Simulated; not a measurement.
Pa4+, 87 electrons, occupied as [Rn] 5f1 (the NIST ground configuration). Method: Dirac Kohn-Sham, PBE, spin-unpolarised, spherical densities, point nucleus; open shells fill j = l - 1/2 first; computed with a radial shooting solver on a logarithmic mesh with Libxc functionals.

Normalised radial functions P(r) = r R(r) (large component), r in bohr:

```
   r/bohr * 5f7/2 (the largest magnitude, 0.882, reaches the edge; | marks zero)
 0.002069                             *
 0.002782                             *
  0.00374                             *
 0.004988                             *
 0.006707                             *
 0.009017                             *
  0.01203                             *
  0.01617                             *
  0.02174                             *
    0.029                             *
  0.03898                             *
  0.05241                             |*
  0.07047                             | *
  0.09398                             |   *
   0.1264                             |      *
   0.1699                             |          *
   0.2266                             |            *
   0.3046                             |           *
   0.4096                             |   *
   0.5463                     *       |
   0.7345         *                   |
   0.9875  *                          |
    1.328   *                         |
    1.771         *                   |
    2.381                 *           |
    3.201                        *    |
    4.269                            *|
    5.739                             *
```

5f7/2 (empty): eigenvalue -37.305 eV, 1 radial node at r = 0.452 bohr, <r> = 1.40 bohr, 90 % of the charge inside 2.21 bohr.

Time and hardware: the run behind this took 0.28 s of wall time on one thread (processor not recorded).
